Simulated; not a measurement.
All-electron atom: the bohrium ion Bh3+ in [Rn] 5f14 6d4. Method: Dirac Kohn-Sham, BLYP, spin-unpolarised, spherical densities, point nucleus; open shells are shared between the two j in proportion to 2j + 1; speed of light set to 171.295 atomic units (1.25 times the physical value, a model run); computed with a radial shooting solver on a logarithmic mesh with Libxc functionals.

Spin-orbit splittings of the eigenvalues, e(l+1/2) - e(l-1/2), with zeta = 2 splitting/(2l+1) and mean radii in bohr:

shell  occ.  splitting (eV)  zeta (eV)  <r> j=l-1/2  <r> j=l+1/2
2p        6            4353       2902      0.04052      0.04790
3p        6            1033      688.7       0.1192       0.1321
3d       10           228.2      91.30       0.1132       0.1172
4p        6           288.1      192.0       0.2663       0.2900
4d       10           59.51      23.80       0.2820       0.2891
4f       14           17.97      5.135       0.2688       0.2722
5p        6           78.78      52.52       0.5498       0.5987
5d       10           14.05      5.621       0.6408       0.6576
5f       14           2.769     0.7912       0.8053       0.8185
6p        6           13.84      9.225        1.256        1.397
6d        4           1.376     0.5504        1.856        1.921

Cost: the run behind this took 0.17 s (wall time) on one thread (processor not recorded).
